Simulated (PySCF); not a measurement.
Species: C8H10O.
Z-matrix (Å and degrees, GFN2-xTB geometry), rows numbered from 1:
```
C 
C   1  1.5210
O   2  1.4132  1  107.74
C   3  1.3607  2  119.09  1  -178.68
C   4  1.3965  3  115.70  2   179.18
C   5  1.3786  4  120.42  3  -179.98
C   6  1.3867  5  120.32  4     0.05
C   7  1.3816  6  119.40  5    -0.06
C   8  1.3858  7  120.85  6    -0.00
H   1  1.0862  2  109.92  3  -179.38
H   1  1.0863  2  109.95  3    60.35
H   1  1.0864  2  109.97  3   -59.08
H   2  1.0994  1  110.15  3   120.13
H   2  1.0994  1  110.13  3  -120.12
H   5  1.0788  4  118.27  3     0.07
H   6  1.0801  5  119.64  4   179.95
H   7  1.0793  6  120.32  5   179.98
H   8  1.0805  7  120.01  6   179.94
H   9  1.0790  4  121.05  3    -0.16
```

Definitions: NICS(0) = −σiso at the ring centroid; NICS(1) = −σiso and NICS(1)zz = −σzz at ±1 Å along the ring normal z. Level: GIAO PBE0/pcSseg-1 (PySCF, non-relativistic, gas phase) on the GFN2-xTB geometry, one conformer.

Ring bond lengths (Å), with Mayer bond orders in brackets: C4–C5 1.396 (1.39), C5–C6 1.379 (1.48), C6–C7 1.387 (1.41), C7–C8 1.382 (1.46), C8–C9 1.386 (1.43), C9–C4 1.391 (1.36).

**Question.** What do the NICS probes read (ppm)?

**Answer.** 
| ring | type | NICS(0) | NICS(1), two faces | NICS(1)zz, two faces | rms pucker (Å) | centre to ring atoms, mean (Å) |
| --- | --- | --- | --- | --- | --- | --- |
| C4–C5–C6–C7–C8–C9 | 6-membered carbocycle; formal bonds all aromatic | -9.4 | -11.2 / -11.2 | -27.7 / -27.7 | 0.00 | 1.39 |

**Question.** What do they say, and how far can they be read as aromaticity?

**Answer.** 
- C4–C5–C6–C7–C8–C9: mean NICS(1)zz -27.7 ppm, shielded. The ring is flat and has no four-coordinate atom; by the NICS criterion it is aromatic.

**Question.** And the bond-length index? Use HOMA with the parameters of Krygowski (1993).

**Answer.** 
- C4–C5–C6–C7–C8–C9: HOMA 0.99 = 1 − EN − GEO, with mean bond length 1.387 Å, EN = α(Ropt − mean)² = 0.000 and GEO = α × variance = 0.009. The geometric and the magnetic index point the same way.

**Question.** At the second NICS(1) probe listed for ring C4–C5–C6–C7–C8–C9, 1 Å off the ring, how large is the induced field along the normal in 7.05 T applied along it?

**Answer.** NICSzz × B0 = -27.7 ppm × 7.05 T = -195 μT, against the applied field.

Cost: the PBE0/pcSseg-1 NMR shielding run behind this (19 atoms in its input) took 39 s on one thread (processor not recorded).
